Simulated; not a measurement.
Polarisability of the curium ion Cm+, [Rn] 5f7 7s2, at imaginary frequency. All-electron calculation, non-relativistic Kohn-Sham, LDA (Slater exchange, Perdew-Wang correlation), spin-polarised, spherical densities, point nucleus; open shells are filled with parallel spins first (spin-orbit coupling, left out, can overturn this in heavy ions); relativity is left out, which matters for an element this heavy. Program: a radial shooting solver on a logarithmic mesh with Libxc functionals. Response by self-consistent Sternheimer equations with the Hartree and adiabatic LDA kernel.

| w (hartree) | alpha1(iw) (bohr^3) |
|---|---|
| 0.00266 | 110.9 |
| 0.0143 | 109.9 |
| 0.0360 | 104.5 |
| 0.0697 | 90.45 |
| 0.118 | 68.12 |
| 0.186 | 45.26 |
| 0.280 | 28.38 |
| 0.413 | 17.91 |
| 0.605 | 11.64 |
| 0.892 | 7.600 |
| 1.35 | 4.753 |
| 2.12 | 2.713 |
| 3.59 | 1.339 |
| 6.94 | 0.5060 |
| 17.5 | 0.1142 |

Static values: alpha1 = 110.9 bohr^3 (16.44 angstrom^3; uncoupled 220.3). C6 = 1488, triple-dipole C9 = 116300 atomic units. One-pole (London) frequency 4 C6 / (3 alpha1^2) = 0.161 hartree, against 0.338 for minus the highest occupied eigenvalue. The dipole shielding factor is 0.989, as the force sum rule N/Z = 0.990 demands.

Cost: the calculation behind this needed 6.3 s of wall time on one thread (processor not recorded).
